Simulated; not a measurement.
Reactions of CH$_{7}$FO$_{2}$Si$_{2}$ (`O[SiH2]C[SiH](O)F`).

Gas-phase electronic energies from the program, PBE0-D4/def2-TZVP geometries. CCSD(T)/CBS is the MP2 limit (def2-TZVPP, def2-QZVPP) plus CCSD(T) − MP2 in def2-TZVPP, frozen cores. This one scheme is used for every species. Double bonds are as drawn, so ΔE can hold a change between cis and trans. Elements past krypton have def2 core potentials. For Sb outer-core shells are correlated without core-valence functions, which leaves a few kJ/mol of doubt a bond. Each species was taken in one conformer, which may not be the lowest.

Problem. Order these by ΔE at CCSD(T)/CBS, lowest first. (An estimate is asked.)
A. `O[SiH2]C[SiH](O)F` + `O[SiH2][SiH3]` → `O[SiH2]O[SiH2][SiH3]` + `C[SiH](O)F`
B. `O[SiH2]C[SiH](O)F` + `N=C[SiH2]O` → `O[SiH](O)C[SiH](O)F` + `N=C[SiH3]`
C. `O[SiH2]C[SiH](O)F` + `[SiH3][SbH][Cl]` → `O[SiH2]C[SiH2]O` + `[F][Sb]([SiH3])[Cl]`
D. `O[SiH2]C[SiH](O)F` + `BC` → `BC[SiH](O)F` + `C[SiH2]O`
E. `O[SiH2]C[SiH](O)F` + `O[SiH2]/C=C/Cl` → `O[SiH2]/C=C\[SiH2]O` + `O[SiH](F)CCl`
F. `O[SiH2]C[SiH](O)F` + `N#CN` → `N#CN[SiH2]O` + `C[SiH](O)F`

Solution. A (-106.6 kJ/mol), F (-47.6 kJ/mol), B (-22.8 kJ/mol), D (+8.5 kJ/mol), E (+44.2 kJ/mol), C (+121.4 kJ/mol).

Largest T1 diagnostic: 0.014, for `[F][Sb]([SiH3])[Cl]`.

Wall times of runs on species here (5 to 14 atoms): PBE0-D4/def2-TZVPP single point (18 runs), 0.85 to 51 s each on 2 to 4 threads, plus one NVIDIA H100 GPU for 4 of the runs; PBE0-D4/def2-TZVP vibrational analysis (12 runs), 12 s to 2.2 min each on 2 to 4 threads. They ran on various AMD EPYC, Arm Neoverse and Intel Xeon processors (where recorded). Some hosts and some GPUs were shared, and the program was a development build.
